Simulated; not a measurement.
## Match the barriers

Saddle point of C2H7BS, singlet (C₂H₇BS ([CH3][B]([CH3])[SH]) → CH₃BS ([CH3][B][S]) + CH₄; bonds formed: C2–H4; bonds broken: B1–C2, S3–H4), PBE0-D4/def2-TZVP structure:

```json
{"atom": "B1", "x (Å)": "-0.5341", "y (Å)": "-0.4446", "z (Å)": "-0.1036"}
{"atom": "C2", "x (Å)": "1.2592", "y (Å)": "-0.3931", "z (Å)": "0.1021"}
{"atom": "S3", "x (Å)": "-1.1974", "y (Å)": "-2.0184", "z (Å)": "-0.3406"}
{"atom": "H4", "x (Å)": "0.4280", "y (Å)": "-1.4087", "z (Å)": "-0.1021"}
{"atom": "C5", "x (Å)": "-1.0922", "y (Å)": "1.0103", "z (Å)": "-0.0188"}
{"atom": "H6", "x (Å)": "1.9640", "y (Å)": "-1.2360", "z (Å)": "0.0869"}
{"atom": "H7", "x (Å)": "1.5354", "y (Å)": "0.2806", "z (Å)": "-0.7070"}
{"atom": "H8", "x (Å)": "1.3349", "y (Å)": "0.0802", "z (Å)": "1.0795"}
{"atom": "H9", "x (Å)": "-2.1776", "y (Å)": "0.9962", "z (Å)": "-0.1260"}
{"atom": "H10", "x (Å)": "-0.6761", "y (Å)": "1.6475", "z (Å)": "-0.8059"}
{"atom": "H11", "x (Å)": "-0.8443", "y (Å)": "1.4860", "z (Å)": "0.9355"}
```

Basis: def2-TZVPP, with def2-QZVPP for the basis limit; cores frozen in the correlated methods. B3LYP uses VWN-RPA correlation. Extrapolation: Hartree–Fock as exp(−7.88 √X), correlation as X^−2.97. Four methods, as single points on the PBE0-D4 structures, gave these electronic barriers from the start structure: 1.916, 2.371, 2.615, 3.034 eV.

The methods were, in alphabetical order, B3LYP-D4, BHLYP-D4, HF, SPW92. Which gave which? (A judgement: the text doesn't fix the answer.)

By the calculation: SPW92 1.916; B3LYP-D4 2.371; BHLYP-D4 2.615; HF 3.034 eV. For comparison, CCSD(T) at an estimated basis limit (MP2 extrapolated from triple and quadruple zeta, plus CCSD(T) − MP2 in triple zeta) gives 2.365 eV.

The T1 diagnostic stays at or below 0.016. The end structure is not quite a true minimum (one mode of 26i cm⁻¹).

Labels in which every atom is bracketed show which atoms are joined, not bond orders.

For scale, one of the runs: CCSD(T)/def2-TZVPP, 233 basis functions, launched by `dft run in.yaml --threads 4 --pin off --events-out ev --progress --plain --max-ram 9574MiB`. Hardware: 4 CPU threads of an Arm Neoverse V1, shared host. Wall time 75 s; peak host memory 4.1 GiB.
